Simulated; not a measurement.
Nudged elastic band run: FH9O2SiW

Input:

```yaml
crystal:
  periodic: [false, false, false]
  atoms:
    - { symbol: W, position_ang: [0.009233, -0.254914, 0.296256] }
    - { symbol: O, position_ang: [-0.440065, 0.368615, 2.040935] }
    - { symbol: H, position_ang: [-0.915884, 1.199496, 2.221274] }
    - { symbol: H, position_ang: [1.415418, 0.581657, -0.193161] }
    - { symbol: H, position_ang: [-0.251376, 1.38686, -0.009937] }
    - { symbol: H, position_ang: [-1.50829, 0.280172, -0.215589] }
    - { symbol: F, position_ang: [-0.38722, -1.956084, -0.560864] }
    - { symbol: H, position_ang: [-0.191947, 0.273321, -1.295236] }
    - { symbol: O, position_ang: [1.297715, -1.824617, 1.36149] }
    - { symbol: Si, position_ang: [1.186822, -3.529327, 0.999678] }
    - { symbol: H, position_ang: [1.668825, -3.782964, -0.388905] }
    - { symbol: H, position_ang: [2.138928, -4.133771, 1.99573] }
    - { symbol: H, position_ang: [-0.196204, -4.028058, 1.258953] }
    - { symbol: H, position_ang: [1.848647, -1.582487, 2.129274] }
basis:
  gaussian: { orbitals: def2-SVP }
hamiltonian:
  xc: pbe
neb:
  order_check: false
  images: 7
  f_tol: 0.05
  max_iterations: 60
  final_atoms:
    - { symbol: W, position_ang: [-0.29200288, -0.54319873, -0.06655535] }
    - { symbol: O, position_ang: [0.30967996, 0.03947236, 2.13149086] }
    - { symbol: H, position_ang: [-0.33561756, 0.68002282, 2.48884516] }
    - { symbol: H, position_ang: [1.39295216, -0.38802119, -0.02216693] }
    - { symbol: H, position_ang: [0.32164434, 1.05028711, -0.10678809] }
    - { symbol: H, position_ang: [-1.31460327, 0.68819452, 0.54550994] }
    - { symbol: F, position_ang: [-1.47802865, -1.14047712, -1.41715749] }
    - { symbol: H, position_ang: [0.48551304, -0.07025434, -1.47784995] }
    - { symbol: O, position_ang: [0.06346118, -2.19339938, 0.90057673] }
    - { symbol: Si, position_ang: [1.3259952, -3.32388157, 0.98497704] }
    - { symbol: H, position_ang: [1.8389894, -3.66774589, -0.38443479] }
    - { symbol: H, position_ang: [2.44478782, -2.7689107, 1.82561981] }
    - { symbol: H, position_ang: [0.76742941, -4.55378421, 1.64383916] }
    - { symbol: H, position_ang: [0.14440185, -0.81040468, 2.59399191] }
  initial_path:
    images:
      - { positions_ang: [[0.009233, -0.254914, 0.296256], [-0.440065, 0.368615, 2.040935], [-0.915884, 1.199496, 2.221274], [1.415418, 0.581657, -0.193161], [-0.251376, 1.38686, -0.009937], [-1.50829, 0.280172, -0.215589], [-0.38722, -1.956084, -0.560864], [-0.191947, 0.273321, -1.295236], [1.297715, -1.824617, 1.36149], [1.186822, -3.529327, 0.999678], [1.668825, -3.782964, -0.388905], [2.138928, -4.133771, 1.99573], [-0.196204, -4.028058, 1.258953], [1.848647, -1.582487, 2.129274]] }
      - { positions_ang: [[0.00605515, -0.19350878, 0.21866039], [-0.32346564, 0.28330564, 2.09954772], [-0.90690178, 0.83854283, 2.32313294], [1.49065314, 0.43190139, -0.15396836], [-0.18747308, 1.46776185, -0.01789574], [-1.56204634, 0.2098238, -0.15965736], [-0.29335888, -1.93182188, -0.41674586], [-0.15042751, 0.19578171, -1.40486703], [1.33975583, -1.75417639, 1.19555622], [1.16998973, -3.43909105, 0.98554513], [1.61883525, -3.8190232, -0.35523007], [2.07752276, -4.01677838, 2.01601749], [-0.22345229, -3.85268379, 1.24928597], [1.61891564, -1.42213473, 2.06051657]] }
      - { positions_ang: [[0.00287731, -0.13210356, 0.14106478], [-0.20686628, 0.19799627, 2.15816043], [-0.89791955, 0.47758966, 2.42499187], [1.56588828, 0.28214578, -0.11477572], [-0.12357015, 1.54866369, -0.02585447], [-1.61580267, 0.1394756, -0.10372571], [-0.19949775, -1.90755977, -0.27262772], [-0.10890802, 0.11824242, -1.51449807], [1.38179665, -1.68373578, 1.02962243], [1.15315746, -3.34885511, 0.97141227], [1.5688455, -3.85508239, -0.32155515], [2.01611753, -3.89978576, 2.03630497], [-0.25070058, -3.67730958, 1.23961894], [1.38918428, -1.26178247, 1.99175914]] }
      - { positions_ang: [[-0.00030054, -0.07069834, 0.06346917], [-0.09026693, 0.11268691, 2.21677315], [-0.88893733, 0.11663648, 2.52685081], [1.64112343, 0.13239017, -0.07558309], [-0.05966723, 1.62956554, -0.03381321], [-1.66955901, 0.0691274, -0.04779407], [-0.10563663, -1.88329765, -0.12850958], [-0.06738853, 0.04070313, -1.6241291], [1.42383748, -1.61329517, 0.86368865], [1.13632519, -3.25861916, 0.9572794], [1.51885575, -3.89114159, -0.28788022], [1.95471229, -3.78279313, 2.05659246], [-0.27794887, -3.50193538, 1.22995192], [1.15945292, -1.1014302, 1.9230017]] }
      - { positions_ang: [[-0.00347839, -0.00929312, -0.01412644], [0.02633243, 0.02737754, 2.27538586], [-0.8799551, -0.24431669, 2.62870975], [1.71635857, -0.01736544, -0.03639045], [0.00423569, 1.71046739, -0.04177194], [-1.72331534, -0.00122081, 0.00813758], [-0.0117755, -1.85903554, 0.01560856], [-0.02586904, -0.03683616, -1.73376013], [1.4658783, -1.54285457, 0.69775486], [1.11949292, -3.16838321, 0.94314654], [1.468866, -3.92720078, -0.2542053], [1.89330706, -3.66580051, 2.07687995], [-0.30519716, -3.32656117, 1.22028489], [0.92972157, -0.94107793, 1.85424427]] }
      - { positions_ang: [[-0.07560951, -0.14276953, -0.02723367], [0.09716931, 0.03040125, 2.23941211], [-0.74387072, -0.01323181, 2.5937436], [1.63550697, -0.11002938, -0.03283457], [0.08358785, 1.54542232, -0.05802598], [-1.62113732, 0.17113303, 0.14248067], [-0.37833879, -1.67939593, -0.34258296], [0.10197648, -0.0451907, -1.66978258], [1.11527402, -1.70549077, 0.74846033], [1.17111849, -3.2072578, 0.95360416], [1.56139685, -3.86233706, -0.28676267], [2.03117725, -3.44157806, 2.01406491], [-0.03704052, -3.63336693, 1.32617346], [0.73339164, -0.90840962, 2.03918118]] }
      - { positions_ang: [[-0.14774063, -0.27624593, -0.04034089], [0.16800619, 0.03342495, 2.20343836], [-0.60778633, 0.21785307, 2.55877745], [1.55465537, -0.20269332, -0.02927869], [0.16294001, 1.38037725, -0.07428002], [-1.5189593, 0.34348686, 0.27682376], [-0.74490208, -1.49975633, -0.70077447], [0.229822, -0.05354525, -1.60580504], [0.76466974, -1.86812697, 0.7991658], [1.22274406, -3.24613239, 0.96406179], [1.6539277, -3.79747334, -0.31932004], [2.16904744, -3.2173556, 1.95124988], [0.23111613, -3.94017269, 1.43206202], [0.53706171, -0.87574131, 2.22411809]] }
      - { positions_ang: [[-0.21987175, -0.40972233, -0.05344812], [0.23884308, 0.03644866, 2.16746461], [-0.47170195, 0.44893794, 2.5238113], [1.47380376, -0.29535726, -0.02572281], [0.24229218, 1.21533218, -0.09053406], [-1.41678129, 0.51584069, 0.41116685], [-1.11146537, -1.32011672, -1.05896598], [0.35766752, -0.06189979, -1.54182749], [0.41406546, -2.03076318, 0.84987127], [1.27436963, -3.28500698, 0.97451942], [1.74645855, -3.73260962, -0.35187741], [2.30691763, -2.99313315, 1.88843484], [0.49927277, -4.24697845, 1.53795059], [0.34073178, -0.843073, 2.409055]] }
      - { positions_ang: [[-0.29200288, -0.54319873, -0.06655535], [0.30967996, 0.03947236, 2.13149086], [-0.33561756, 0.68002282, 2.48884516], [1.39295216, -0.38802119, -0.02216693], [0.32164434, 1.05028711, -0.10678809], [-1.31460327, 0.68819452, 0.54550994], [-1.47802865, -1.14047712, -1.41715749], [0.48551304, -0.07025434, -1.47784995], [0.06346118, -2.19339938, 0.90057673], [1.3259952, -3.32388157, 0.98497704], [1.8389894, -3.66774589, -0.38443479], [2.44478782, -2.7689107, 1.82561981], [0.76742941, -4.55378421, 1.64383916], [0.14440185, -0.81040468, 2.59399191]] }
```

Command:

```bash
$ dft run input.yaml --threads 4 --pin off --max-ram 5120MiB --backend cpu --events-out ev --progress --plain --runs-dir out
```

Output, in part (warnings, iteration lines):

```
NEB end point (image 0): max|allowed force component| = 2.641e-2 eV/Å (the criterion of neb.relax_end_points is 1.000e-2)
NEB end point (image 8): max|allowed force component| = 2.065e-2 eV/Å (the criterion of neb.relax_end_points is 1.000e-2)
NEB iter   1: max|band force component| = 2.213e1 eV/Å  barrier→ = 11.0856 eV  barrier← = 11.1005 eV  Δτ_max = 0.2000 Å  (521 SCF iters)
NEB iter   2: max|band force component| = 6.944e0 eV/Å  barrier→ = 6.6169 eV  barrier← = 6.6318 eV  Δτ_max = 0.2000 Å  (302 SCF iters)
NEB iter   3: max|band force component| = 3.917e0 eV/Å  barrier→ = 4.1948 eV  barrier← = 4.2097 eV  Δτ_max = 0.2000 Å  (269 SCF iters)
NEB iter   4: max|band force component| = 2.852e0 eV/Å  barrier→ = 2.6647 eV  barrier← = 2.6796 eV  Δτ_max = 0.2000 Å  (256 SCF iters)
NEB iter   5: max|band force component| = 1.929e0 eV/Å  barrier→ = 1.6790 eV  barrier← = 1.6939 eV  Δτ_max = 0.2000 Å  (253 SCF iters)
NEB iter   6: max|band force component| = 1.546e0 eV/Å  barrier→ = 1.3352 eV  barrier← = 1.3501 eV  Δτ_max = 0.2000 Å  (251 SCF iters)
NEB iter   7: max|band force component| = 2.469e0 eV/Å  barrier→ = 1.1672 eV  barrier← = 1.1821 eV  Δτ_max = 0.1012 Å  (256 SCF iters)
NEB iter   8: max|band force component| = 1.229e0 eV/Å  barrier→ = 1.0725 eV  barrier← = 1.0874 eV  Δτ_max = 0.1006 Å  (250 SCF iters)
NEB iter   9: max|band force component| = 4.651e-1 eV/Å  barrier→ = 0.9454 eV  barrier← = 0.9603 eV  CI = image 3  Δτ_max = 0.1672 Å  (245 SCF iters)
NEB iter  10: max|band force component| = 3.588e-1 eV/Å  barrier→ = 0.8820 eV  barrier← = 0.8969 eV  CI = image 3  Δτ_max = 0.1740 Å  (245 SCF iters)
NEB iter  11: max|band force component| = 3.222e-1 eV/Å  barrier→ = 0.8699 eV  barrier← = 0.8848 eV  CI = image 3  Δτ_max = 0.0854 Å  (246 SCF iters)
NEB iter  12: max|band force component| = 2.018e-1 eV/Å  barrier→ = 0.8522 eV  barrier← = 0.8671 eV  CI = image 3  Δτ_max = 0.0852 Å  (231 SCF iters)
NEB iter  13: max|band force component| = 2.208e-1 eV/Å  barrier→ = 0.8387 eV  barrier← = 0.8536 eV  CI = image 3  Δτ_max = 0.0428 Å  (225 SCF iters)
NEB iter  14: max|band force component| = 1.139e-1 eV/Å  barrier→ = 0.8328 eV  barrier← = 0.8477 eV  CI = image 3  Δτ_max = 0.0848 Å  (229 SCF iters)
NEB iter  15: max|band force component| = 1.131e-1 eV/Å  barrier→ = 0.8221 eV  barrier← = 0.8370 eV  CI = image 3  Δτ_max = 0.0846 Å  (231 SCF iters)
NEB iter  16: max|band force component| = 1.655e-1 eV/Å  barrier→ = 0.8144 eV  barrier← = 0.8293 eV  CI = image 3  Δτ_max = 0.0428 Å  (232 SCF iters)
NEB iter  17: max|band force component| = 1.757e-1 eV/Å  barrier→ = 0.8079 eV  barrier← = 0.8228 eV  CI = image 3  Δτ_max = 0.0214 Å  (231 SCF iters)
NEB iter  18: max|band force component| = 1.654e-1 eV/Å  barrier→ = 0.8041 eV  barrier← = 0.8190 eV  CI = image 3  Δτ_max = 0.0214 Å  (231 SCF iters)
NEB iter  19: max|band force component| = 1.676e-1 eV/Å  barrier→ = 0.7992 eV  barrier← = 0.8141 eV  CI = image 3  Δτ_max = 0.0214 Å  (231 SCF iters)
NEB iter  20: max|band force component| = 1.688e-1 eV/Å  barrier→ = 0.7932 eV  barrier← = 0.8081 eV  CI = image 3  Δτ_max = 0.0427 Å  (227 SCF iters)
NEB iter  21: max|band force component| = 1.716e-1 eV/Å  barrier→ = 0.7800 eV  barrier← = 0.7949 eV  CI = image 3  Δτ_max = 0.0853 Å  (230 SCF iters)
NEB iter  22: max|band force component| = 1.939e-1 eV/Å  barrier→ = 0.7545 eV  barrier← = 0.7695 eV  CI = image 3  Δτ_max = 0.0849 Å  (229 SCF iters)
NEB iter  23: max|band force component| = 2.283e-1 eV/Å  barrier→ = 0.7255 eV  barrier← = 0.7404 eV  CI = image 3  Δτ_max = 0.0849 Å  (228 SCF iters)
NEB iter  24: max|band force component| = 2.546e-1 eV/Å  barrier→ = 0.6968 eV  barrier← = 0.7117 eV  CI = image 3  Δτ_max = 0.0852 Å  (231 SCF iters)
NEB iter  25: max|band force component| = 2.783e-1 eV/Å  barrier→ = 0.6671 eV  barrier← = 0.6820 eV  CI = image 3  Δτ_max = 0.0427 Å  (224 SCF iters)
NEB iter  26: max|band force component| = 3.312e-1 eV/Å  barrier→ = 0.6511 eV  barrier← = 0.6660 eV  CI = image 3  Δτ_max = 0.0427 Å  (233 SCF iters)
NEB iter  27: max|band force component| = 3.464e-1 eV/Å  barrier→ = 0.6363 eV  barrier← = 0.6512 eV  CI = image 3  Δτ_max = 0.0856 Å  (234 SCF iters)
NEB iter  28: max|band force component| = 3.449e-1 eV/Å  barrier→ = 0.6106 eV  barrier← = 0.6255 eV  CI = image 3  Δτ_max = 0.1647 Å  (224 SCF iters)
NEB iter  29: max|band force component| = 4.080e-1 eV/Å  barrier→ = 0.5889 eV  barrier← = 0.6038 eV  CI = image 3  Δτ_max = 0.1585 Å  (235 SCF iters)
NEB iter  30: max|band force component| = 8.255e-1 eV/Å  barrier→ = 0.5904 eV  barrier← = 0.6053 eV  CI = image 3  Δτ_max = 0.0850 Å  (225 SCF iters)
NEB iter  31: max|band force component| = 4.793e-1 eV/Å  barrier→ = 0.5888 eV  barrier← = 0.6037 eV  CI = image 3  Δτ_max = 0.0856 Å  (234 SCF iters)
NEB iter  32: max|band force component| = 1.751e-1 eV/Å  barrier→ = 0.5868 eV  barrier← = 0.6018 eV  CI = image 3  Δτ_max = 0.1642 Å  (222 SCF iters)
NEB iter  33: max|band force component| = 3.381e-1 eV/Å  barrier→ = 0.5859 eV  barrier← = 0.6008 eV  CI = image 3  Δτ_max = 0.0821 Å  (240 SCF iters)
NEB iter  34: max|band force component| = 4.296e-1 eV/Å  barrier→ = 0.5843 eV  barrier← = 0.5992 eV  CI = image 3  Δτ_max = 0.0835 Å  (236 SCF iters)
NEB iter  35: max|band force component| = 3.567e-1 eV/Å  barrier→ = 0.5822 eV  barrier← = 0.5971 eV  CI = image 3  Δτ_max = 0.0865 Å  (229 SCF iters)
NEB iter  36: max|band force component| = 2.815e-1 eV/Å  barrier→ = 0.5792 eV  barrier← = 0.5941 eV  CI = image 3  Δτ_max = 0.0848 Å  (229 SCF iters)
NEB iter  37: max|band force component| = 2.791e-1 eV/Å  barrier→ = 0.5752 eV  barrier← = 0.5901 eV  CI = image 3  Δτ_max = 0.0863 Å  (227 SCF iters)
NEB iter  38: max|band force component| = 3.846e-1 eV/Å  barrier→ = 0.5710 eV  barrier← = 0.5859 eV  CI = image 3  Δτ_max = 0.0431 Å  (229 SCF iters)
NEB iter  39: max|band force component| = 1.492e-1 eV/Å  barrier→ = 0.5686 eV  barrier← = 0.5835 eV  CI = image 3  Δτ_max = 0.0862 Å  (227 SCF iters)
NEB iter  40: max|band force component| = 1.730e-1 eV/Å  barrier→ = 0.5670 eV  barrier← = 0.5819 eV  CI = image 3  Δτ_max = 0.0428 Å  (226 SCF iters)
NEB iter  41: max|band force component| = 1.784e-1 eV/Å  barrier→ = 0.5666 eV  barrier← = 0.5815 eV  CI = image 3  Δτ_max = 0.0213 Å  (232 SCF iters)
NEB iter  42: max|band force component| = 9.483e-2 eV/Å  barrier→ = 0.5653 eV  barrier← = 0.5802 eV  CI = image 3  Δτ_max = 0.0427 Å  (223 SCF iters)
NEB iter  43: max|band force component| = 1.028e-1 eV/Å  barrier→ = 0.5650 eV  barrier← = 0.5799 eV  CI = image 3  Δτ_max = 0.0427 Å  (226 SCF iters)
NEB iter  44: max|band force component| = 8.142e-2 eV/Å  barrier→ = 0.5646 eV  barrier← = 0.5795 eV  CI = image 3  Δτ_max = 0.0853 Å  (234 SCF iters)
NEB iter  45: max|band force component| = 7.024e-2 eV/Å  barrier→ = 0.5645 eV  barrier← = 0.5794 eV  CI = image 3  Δτ_max = 0.0856 Å  (224 SCF iters)
NEB iter  46: max|band force component| = 1.243e-1 eV/Å  barrier→ = 0.5645 eV  barrier← = 0.5794 eV  CI = image 3  Δτ_max = 0.0428 Å  (222 SCF iters)
NEB iter  47: max|band force component| = 9.021e-2 eV/Å  barrier→ = 0.5644 eV  barrier← = 0.5793 eV  CI = image 3  Δτ_max = 0.0428 Å  (223 SCF iters)
NEB iter  48: max|band force component| = 1.256e-1 eV/Å  barrier→ = 0.5644 eV  barrier← = 0.5793 eV  CI = image 3  Δτ_max = 0.0213 Å  (223 SCF iters)
NEB iter  49: max|band force component| = 1.114e-1 eV/Å  barrier→ = 0.5644 eV  barrier← = 0.5793 eV  CI = image 3  Δτ_max = 0.0214 Å  (227 SCF iters)
NEB iter  50: max|band force component| = 8.169e-2 eV/Å  barrier→ = 0.5643 eV  barrier← = 0.5792 eV  CI = image 3  Δτ_max = 0.0213 Å  (228 SCF iters)
NEB iter  51: max|band force component| = 8.390e-2 eV/Å  barrier→ = 0.5643 eV  barrier← = 0.5792 eV  CI = image 3  Δτ_max = 0.0213 Å  (208 SCF iters)
NEB iter  52: max|band force component| = 7.827e-2 eV/Å  barrier→ = 0.5642 eV  barrier← = 0.5791 eV  CI = image 3  Δτ_max = 0.0213 Å  (209 SCF iters)
NEB iter  53: max|band force component| = 7.229e-2 eV/Å  barrier→ = 0.5642 eV  barrier← = 0.5791 eV  CI = image 3  Δτ_max = 0.0427 Å  (227 SCF iters)
NEB iter  54: max|band force component| = 6.081e-2 eV/Å  barrier→ = 0.5642 eV  barrier← = 0.5791 eV  CI = image 3  Δτ_max = 0.0855 Å  (223 SCF iters)
NEB iter  55: max|band force component| = 7.941e-2 eV/Å  barrier→ = 0.5641 eV  barrier← = 0.5790 eV  CI = image 3  Δτ_max = 0.0427 Å  (225 SCF iters)
NEB iter  56: max|band force component| = 8.993e-2 eV/Å  barrier→ = 0.5641 eV  barrier← = 0.5790 eV  CI = image 3  Δτ_max = 0.0214 Å  (226 SCF iters)
NEB iter  57: max|band force component| = 7.462e-2 eV/Å  barrier→ = 0.5640 eV  barrier← = 0.5789 eV  CI = image 3  Δτ_max = 0.0213 Å  (229 SCF iters)
NEB iter  58: max|band force component| = 7.241e-2 eV/Å  barrier→ = 0.5640 eV  barrier← = 0.5789 eV  CI = image 3  Δτ_max = 0.0213 Å  (229 SCF iters)
NEB iter  59: max|band force component| = 8.082e-2 eV/Å  barrier→ = 0.5639 eV  barrier← = 0.5788 eV  CI = image 3  Δτ_max = 0.0427 Å  (227 SCF iters)
NEB iter  60: max|band force component| = 9.590e-2 eV/Å  barrier→ = 0.5639 eV  barrier← = 0.5788 eV  CI = image 3  Δτ_max = 0.0426 Å  (236 SCF iters)
Error: NEB band did not converge after 60 iterations: max|band force component| = 9.59e-2 eV/Å (threshold 5.0e-2); raise `neb.max_iterations` in a new run, which can start from the last band evaluated (`neb.initial_path`, with `crystal.atoms` and `neb.final_atoms` set to its first and last images), …
```

It did not converge within its limit. The band didn't meet its force threshold, so its energies are provisional: the largest band force was still 0.10 eV/Å, and over the last iterations the top stayed at 0.56 eV. The orbitals stay closed-shell, which can raise the energy where a bond breaks towards radicals; this wasn't checked here.

Final band (atoms are numbered from 1 in the order of the input):

```tsv
image	path coordinate (Å)	energy (kJ/mol)	O9–H14 (Å)	O2–H14 (Å)
0	0.00	0.0	0.98	3.01
1	1.23	2.1	0.98	2.28
2	2.47	15.4	0.99	1.86
3	3.70	54.4	1.14	1.31
4	4.87	-2.1	1.99	0.99
5	6.04	-1.5	2.32	0.98
6	7.21	-2.3	3.11	0.98
7	8.39	-1.7	2.83	0.98
8	9.56	-1.4	2.19	0.98
```

The run took 13 min on 4 threads of Arm Neoverse V2, with other jobs on the host, peak memory 0.22 GiB.
